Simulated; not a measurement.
Species: adamantane-like cage (HSi)3(n-butylSi)O6 (charge 0, multiplicity 1).

Computed with B3LYP-D3(BJ)/def2-SVP. No frequencies were computed at this level.

Input:
```yaml
crystal:
  periodic: [false, false, false]
  atoms:
    - { symbol: Si, position_ang: [-0.040864, -0.688495, -0.565127] }
    - { symbol: Si, position_ang: [-0.097218, -2.494693, -2.675763] }
    - { symbol: Si, position_ang: [-2.073919, -0.564122, -2.458794] }
    - { symbol: Si, position_ang: [-1.990578, -2.6695, -0.659104] }
    - { symbol: O, position_ang: [0.795697, -1.587478, -1.656008] }
    - { symbol: O, position_ang: [-1.071438, 0.236393, -1.448008] }
    - { symbol: O, position_ang: [-0.993101, -1.749393, 0.249759] }
    - { symbol: O, position_ang: [-2.898812, -1.626216, -1.529659] }
    - { symbol: O, position_ang: [-1.035203, -3.445623, -1.733762] }
    - { symbol: O, position_ang: [-1.114017, -1.461005, -3.430314] }
    - { symbol: H, position_ang: [0.704283, -3.243452, -3.589906] }
    - { symbol: H, position_ang: [-2.93269, 0.314724, -3.186456] }
    - { symbol: H, position_ang: [-2.777871, -3.563229, 0.128746] }
    - { symbol: C, position_ang: [1.06146, 0.312814, 0.556864] }
    - { symbol: C, position_ang: [0.256508, 1.092526, 1.590208] }
    - { symbol: C, position_ang: [1.132347, 1.872951, 2.572281] }
    - { symbol: C, position_ang: [1.883001, 3.027558, 1.919082] }
    - { symbol: H, position_ang: [1.758757, -0.349595, 1.064375] }
    - { symbol: H, position_ang: [1.653089, 0.996068, -0.045486] }
    - { symbol: H, position_ang: [-0.41212, 1.781988, 1.073274] }
    - { symbol: H, position_ang: [-0.362681, 0.389876, 2.149444] }
    - { symbol: H, position_ang: [0.495096, 2.271536, 3.365016] }
    - { symbol: H, position_ang: [1.848241, 1.190246, 3.035064] }
    - { symbol: H, position_ang: [2.431604, 3.593523, 2.66873] }
    - { symbol: H, position_ang: [2.594028, 2.663222, 1.182807] }
    - { symbol: H, position_ang: [1.186503, 3.699273, 1.422737] }
basis:
  gaussian: { orbitals: def2-svp }
hamiltonian:
  xc: b3lyp
  dispersion: d3bj
relax:
  max_steps: 150
```

Output:

```
Functional definition: B3LYP
2818 factors; integrals over basis functions are off by at most 3.3e-4 eV
mean field evaluation 1: about -48100.7150 eV, gradient 1.3e2 eV
mean field evaluation 2: about -48072.1991 eV, gradient 1.8e2 eV
mean field evaluation 4: about -48130.2620 eV, gradient 5.3e0 eV
mean field evaluation 8: about -48130.3358 eV, gradient 9.2e-2 eV
mean field evaluation 16: about -48130.3358 eV, gradient 3.4e-5 eV
mean field -48130.33577754 eV, -1768.7572159114 hartree, gradient 3.4e-5 eV, S^2 0.000000; 0 other end points of the search recorded, 0 dependent functions left out
reference -48130.33615518 eV, -1768.7572297892 hartree; 70, 70 occupied and 202, 202 virtual orbitals, 2818 factors
relax step   1: F+E_penalty+E_count = -48132.07509898 eV  Δ(F+E_penalty+E_count) = +0.000e0 eV  max|allowed force component| = 1.920e0 eV/Å  Δτ_max = 0.0000 Å  (27 SCF iters, accepted)
these checks for a lower state are left out or cut short: starts, cluster_reference, orbital_swaps, neighbouring_geometries, increment
2818 factors; integrals over basis functions are off by at most 3.3e-4 eV
mean field -48130.74981469 eV, -1768.7724314959 hartree, gradient 7.1e-6 eV, S^2 0.000000; 0 other end points of the search recorded, 0 dependent functions left out
reference -48130.75019582 eV, -1768.7724455023 hartree; 70, 70 occupied and 202, 202 virtual orbitals, 2818 factors
relax step   2: F+E_penalty+E_count = -48132.46661071 eV  Δ(F+E_penalty+E_count) = -3.915e-1 eV  max|allowed force component| = 9.042e-1 eV/Å  Δτ_max = 0.0716 Å  (30 SCF iters, accepted)
these checks for a lower state are left out or cut short: starts, cluster_reference, orbital_swaps, neighbouring_geometries, increment
2818 factors; integrals over basis functions are off by at most 3.4e-4 eV
mean field -48130.87887661 eV, -1768.7771744340 hartree, gradient 7.4e-6 eV, S^2 0.000000; 0 other end points of the search recorded, 0 dependent functions left out
reference -48130.87925912 eV, -1768.7771884910 hartree; 70, 70 occupied and 202, 202 virtual orbitals, 2818 factors
relax step   3: F+E_penalty+E_count = -48132.58071833 eV  Δ(F+E_penalty+E_count) = -1.141e-1 eV  max|allowed force component| = 1.158e-1 eV/Å  Δτ_max = 0.0414 Å  (29 SCF iters, accepted)
these checks for a lower state are left out or cut short: starts, cluster_reference, orbital_swaps, neighbouring_geometries, increment
2818 factors; integrals over basis functions are off by at most 3.4e-4 eV
mean field evaluation 32: about -48130.8541 eV, gradient 1.6e0 eV
mean field -48130.87931515 eV, -1768.7771905499 hartree, gradient 7.0e-6 eV, S^2 0.000000; 0 other end points of the search recorded, 0 dependent functions left out
reference -48130.87969789 eV, -1768.7772046156 hartree; 70, 70 occupied and 202, 202 virtual orbitals, 2818 factors
relax step   4: F+E_penalty+E_count = -48132.57957264 eV  Δ(F+E_penalty+E_count) = +1.146e-3 eV  max|allowed force component| = 1.394e-1 eV/Å  Δτ_max = 0.0280 Å  (30 SCF iters, rejected (line search))
these checks for a lower state are left out or cut short: starts, cluster_reference, orbital_swaps, neighbouring_geometries, increment
2818 factors; integrals over basis functions are off by at most 3.4e-4 eV
mean field -48130.88185451 eV, -1768.7772838697 hartree, gradient 7.0e-6 eV, S^2 0.000000; 0 other end points of the search recorded, 0 dependent functions left out
reference -48130.88223708 eV, -1768.7772979291 hartree; 70, 70 occupied and 202, 202 virtual orbitals, 2818 factors
relax step   5: F+E_penalty+E_count = -48132.58274999 eV  Δ(F+E_penalty+E_count) = -2.032e-3 eV  max|allowed force component| = 1.216e-2 eV/Å  Δτ_max = 0.0130 Å  (31 SCF iters, accepted)
these checks for a lower state are left out or cut short: starts, cluster_reference, orbital_swaps, neighbouring_geometries, increment
2818 factors; integrals over basis functions are off by at most 3.4e-4 eV
mean field -48130.88200088 eV, -1768.7772892487 hartree, gradient 9.2e-6 eV, S^2 0.000000; 0 other end points of the search recorded, 0 dependent functions left out
reference -48130.88238354 eV, -1768.7773033114 hartree; 70, 70 occupied and 202, 202 virtual orbitals, 2818 factors
relax step   6: F+E_penalty+E_count = -48132.58279731 eV  Δ(F+E_penalty+E_count) = -4.732e-5 eV  max|allowed force component| = 6.833e-3 eV/Å  Δτ_max = 0.0100 Å  (24 SCF iters, accepted)
2818 factors; integrals over basis functions are off by at most 3.4e-4 eV
mean field evaluation 64: about -48130.8820 eV, gradient 4.7e-3 eV
mean field -48130.88200088 eV, -1768.7772892487 hartree, gradient 9.2e-6 eV, S^2 0.000000; 1 other end points of the search recorded, 0 dependent functions left out
reference -48130.88238354 eV, -1768.7773033114 hartree; 70, 70 occupied and 202, 202 virtual orbitals, 2818 factors
Total energy: -48132.58317998 eV, -1768.8398064276 hartree
Atom 0 at    -0.000305    -0.675896    -0.548164 Å, force    -0.006061    -0.001256    -0.002877 eV/Å
Atom 1 at    -0.079595    -2.532653    -2.735302 Å, force    -0.006833    -0.003097    -0.004341 eV/Å
Atom 2 at    -2.114192    -0.541429    -2.488441 Å, force    -0.004949    -0.003758    -0.003002 eV/Å
Atom 3 at    -2.016611    -2.719715    -0.642822 Å, force    -0.005343    -0.002598    -0.005587 eV/Å
Atom 4 at     0.828837    -1.600567    -1.683640 Å, force     0.001792     0.004424     0.005588 eV/Å
Atom 5 at    -1.072449     0.257841    -1.452903 Å, force     0.005889     0.000662     0.004795 eV/Å
Atom 6 at    -0.981098    -1.775578     0.269636 Å, force     0.005344     0.002730     0.001458 eV/Å
Atom 7 at    -2.943591    -1.642171    -1.532906 Å, force     0.000570     0.000609     0.001870 eV/Å
Atom 8 at    -1.043262    -3.501278    -1.763024 Å, force     0.002782     0.000499     0.001197 eV/Å
Atom 9 at    -1.134327    -1.467062    -3.486499 Å, force     0.002852     0.000289    -0.000120 eV/Å
Atom 10 at     0.734873    -3.298253    -3.681590 Å, force     0.000897     0.000736     0.000180 eV/Å
Atom 11 at    -3.001130     0.358224    -3.229534 Å, force     0.000190     0.000296     0.000572 eV/Å
Atom 12 at    -2.822293    -3.642265     0.160289 Å, force     0.000865    -0.000169     0.000615 eV/Å
Atom 13 at     1.066692     0.319794     0.569228 Å, force     0.001525    -0.000286     0.001769 eV/Å
Atom 14 at     0.259761     1.100524     1.621948 Å, force    -0.003675     0.000280    -0.002183 eV/Å
Atom 15 at     1.121981     1.914438     2.594223 Å, force     0.000267    -0.000566     0.001530 eV/Å
Atom 16 at     1.914129     3.045430     1.938764 Å, force     0.000465    -0.001410    -0.001774 eV/Å
Atom 17 at     1.782975    -0.366068     1.055228 Å, force     0.000770     0.000111    -0.000335 eV/Å
Atom 18 at     1.664564     0.996908    -0.063754 Å, force     0.001890     0.001515    -0.000121 eV/Å
Atom 19 at    -0.448116     1.775410     1.108859 Å, force    -0.000229     0.000116     0.000121 eV/Å
Atom 20 at    -0.359359     0.390757     2.195565 Å, force    -0.000212     0.000381     0.000687 eV/Å
Atom 21 at     0.463669     2.336587     3.373036 Å, force    -0.000288     0.000035    -0.000959 eV/Å
Atom 22 at     1.814299     1.231807     3.119639 Å, force    -0.000068     0.000152     0.001418 eV/Å
Atom 23 at     2.473564     3.627316     2.687889 Å, force     0.000268     0.000328     0.000988 eV/Å
Atom 24 at     2.646320     2.665959     1.208071 Å, force     0.000557    -0.000304    -0.001062 eV/Å
Atom 25 at     1.244767     3.741835     1.406204 Å, force     0.000737     0.000283    -0.000428 eV/Å
Dipole moment:     0.142367     0.165551     0.189842 e Å
```

Cost: about 6 core-minutes (a rough figure).
